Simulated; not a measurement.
Question: Coherent X-ray form factor from a spherical all-electron density. Calculated with a radial shooting solver on a logarithmic mesh with Libxc functionals: scalar-relativistic Kohn-Sham, PBE, spin-polarised, spherical densities, finite nucleus; Fermi nuclear charge, rms radius of each element as measured or else 0.836 A^(1/3) + 0.57 fm.

sin(theta)/lambda (1/angstrom)  f0 (electrons)
0.05                                    61.868
0.1                                     61.476
0.15                                    60.833
0.2                                     59.951
0.25                                    58.849
0.3                                     57.550
0.4                                     54.461
0.5                                     50.902
0.6                                     47.091
0.8                                     39.462
1                                       32.660
1.25                                    25.982
1.5                                     21.295
2                                       16.052

The species is in the configuration that NIST lists as its ground one. Which atom or ion scatters so?

Answer: The radon ion Rn24+, [Kr] 4d10 4f14 5s2. Extrapolating in s^2 from the first two rows gives f0(0) = 62.0, near the electron count 62; among species with that count, the fall with angle is slower the higher Z, and the table is that of Z = 86; from so few rows the species is fixed only to a neighbour or two.

The calculation behind this took 0.23 s on one thread (processor not recorded).
